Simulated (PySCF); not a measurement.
# Electron affinity of Po by level of theory

Po⁻ [Xe] 4f14 5d10 6s2 6p5 (2P) → Po [Xe] 4f14 5d10 6s2 6p4 (3P), as a difference of total energies. All numbers are calculated (PySCF 2.14, a scalar-relativistic core potential, in def2-TZVPPD with the def2 core potential (60 electrons) (7s6p4d2f, 59 functions)). Correlated levels: valence: 5s2 5p6 5d10 frozen. The calculations carry no spin-orbit coupling.

| method | electron affinity (eV) |
| --- | --- |
| UHF | 0.914 |
| MP2 (valence) | 1.648 |
| SCS-MP2 (valence) | 1.648 |
| CCSD (valence) | 1.668 |
| CCSD(T) (valence) | 1.721 |

Question: How much does correlation contribute at CCSD(T) (valence)?

Answer: 1.721 − (0.914) = 0.807 eV, measured against UHF.

Spin-orbit coupling is strong in these open shells (close to jj coupling). The scalar numbers leave it out and a first-order estimate fails, so it can dominate the gap to the real levels.
